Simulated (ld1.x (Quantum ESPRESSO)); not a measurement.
Varying the PAW potential for curium (Cm)

Base potential:

| Quantity | Value |
| --- | --- |
| Element | curium |
| Generator | ld1.x (Quantum ESPRESSO) 7.5 |
| Type | PAW |
| Functional | LDA (PZ) |
| Relativity | scalar-relativistic |
| Frozen core | [Xe] 4f14 5d10 5f7 |
| Valence charge | 11 |
| Reference configuration | 6s2 6p6 6d1 7s0 7p0 (charge +2) |
| Partial waves | 6s (bound): rcut 1.75, rcutus 1.90 bohr; 7s (bound, empty): rcut 1.75, rcutus 1.90 bohr; 6p (bound): rcut 2.40, rcutus 2.55 bohr; 7p (bound, empty): rcut 2.40, rcutus 2.55 bohr; 6d (bound): rcut 2.00, rcutus 2.70 bohr; 6d channel at 1.2 Ry: rcut 2.00, rcutus 2.70 bohr |
| Local potential | all-electron potential smoothed inside 2.25 bohr (lloc = -1) |
| Core correction | Bessel-smoothed model core inside 1.45 bohr |
| Augmentation charge | BESSEL, radius 1.55 bohr |

All-electron outer shells of the reference configuration (LDA (PZ), scalar-relativistic, ld1.x):

| shell | level (eV) | outermost node (bohr) | outermost maximum (bohr) |
| --- | --- | --- | --- |
| 6s | -70.31 | 0.71 | 1.23 |
| 6p | -40.05 | 0.82 | 1.49 |
| 5f | -20.89 | 0.40 | 0.91 |
| 7s | -16.16 | 1.59 | 2.96 |
| 6d | -14.80 | 0.98 | 2.14 |
| 7p | -10.56 | 1.99 | 3.85 |

Cutoffs, loose and tight: the cutoffs (Ry, on a coarse ladder) from which the occupation-weighted sum of valence levels, in a spherical-Bessel basis at the reference potential, stays within 10 and 1 mRy of its value at 400 Ry. They do not see the model core or the augmentation charge, which bear on the density cutoff. Test errors are all-electron minus pseudo excitation energies from the reference, over the configurations 6s2 6p6 6d1 7s2 7p0; 6s2 6p6 6d1 7s1 7p0; 6s2 6p6 6d0 7s0 7p0; 6s2 6p6 6d1 7s0 7p1; 6s2 6p5 6d1 7s2 7p0; 6s2 6p6 6d1 7s1 7p1; 6s2 6p6 6d2 7s1 7p0 (two spin-polarised tests are not counted in the largest error). A dash means not determined; rows that change the core or the reference have their own tests.

Cutoffs are not given where the Bessel-basis levels miss the radial ones by over 6 mRy, ghosts where they miss by over 20 mRy; a channel whose overlap is not positive is not tested.

A file whose overlap is not positive is unfit for use, and its test errors describe a broken file.

| change | outcome | cutoff, loose | cutoff, tight | bound ghosts | largest test error (meV) |
| --- | --- | --- | --- | --- | --- |
| base | generated, overlap not positive | – | – | not determined (overlap not positive) | -140 |
| all radii but the core radius scaled by about 0.79 (s 1.50, p 2.02, d 2.14 bohr, rcut 1.38/1.90/1.58); local potential all-electron potential smoothed inside 1.78 bohr (lloc = -1); augmentation BESSEL, radius 1.22 bohr | failed: new_paw_hamiltonian: negative rho | – | – | – | – |
| all radii but the core radius scaled by about 0.89 (s 1.70, p 2.28, d 2.40 bohr, rcut 1.56/2.14/1.78); local potential all-electron potential smoothed inside 2.00 bohr (lloc = -1); augmentation BESSEL, radius 1.38 bohr | failed: new_paw_hamiltonian: negative rho | – | – | – | – |
| all radii but the core radius scaled by about 0.95 (s 1.80, p 2.40, d 2.56 bohr, rcut 1.66/2.26/1.90); local potential all-electron potential smoothed inside 2.12 bohr (lloc = -1); augmentation BESSEL, radius 1.46 bohr | failed: new_paw_hamiltonian: negative rho | – | – | – | – |
| all radii but the core radius scaled by about 1.17 (s 2.22, p 2.98, d 3.16 bohr, rcut 2.06/2.82/2.34); local potential all-electron potential smoothed inside 2.64 bohr (lloc = -1); augmentation BESSEL, radius 1.82 bohr | generated, overlap not positive | – | – | not determined (overlap not positive) | -265 |
| all radii but the core radius scaled by about 1.35 (s 2.56, p 3.44, d 3.64 bohr, rcut 2.36/3.24/2.70); local potential all-electron potential smoothed inside 3.04 bohr (lloc = -1); augmentation BESSEL, radius 2.10 bohr | generated | 8 Ry | 15 Ry | none | test run stopped at test 1 of 9 (negative rho) |

Task: What comes out with this change to the base: all radii but the core radius scaled by about 1.07 (s 2.04, p 2.72, d 2.88 bohr, rcut 1.88/2.56/2.14); local potential all-electron potential smoothed inside 2.40 bohr (lloc = -1); augmentation BESSEL, radius 1.66 bohr?

Result: outcome: generated, overlap not positive; bound ghosts: not determined (overlap not positive); largest test error (meV): -123. A file whose overlap is not positive is unfit for use, and its test errors describe a broken file.

Task: What comes out with this change to the base: all radii but the core radius scaled by about 1.24 (s 2.36, p 3.18, d 3.36 bohr, rcut 2.18/3.00/2.50); local potential all-electron potential smoothed inside 2.80 bohr (lloc = -1); augmentation BESSEL, radius 1.94 bohr?

Result: outcome: generated, overlap not positive; bound ghosts: not determined (overlap not positive); largest test error (meV): -191. A file whose overlap is not positive is unfit for use, and its test errors describe a broken file.

Reading the sweep of the scale of all radii but the core radius (base = 1) (base included, trends over the rows without a ghost): The generation fails at 0.79, 0.89, 0.95.

Cost: 8 timed runs behind this (3 unconverged or failed) lasted 0.22 to 5.8 s of wall time each (median 2.8 s), on one thread (processor not recorded).
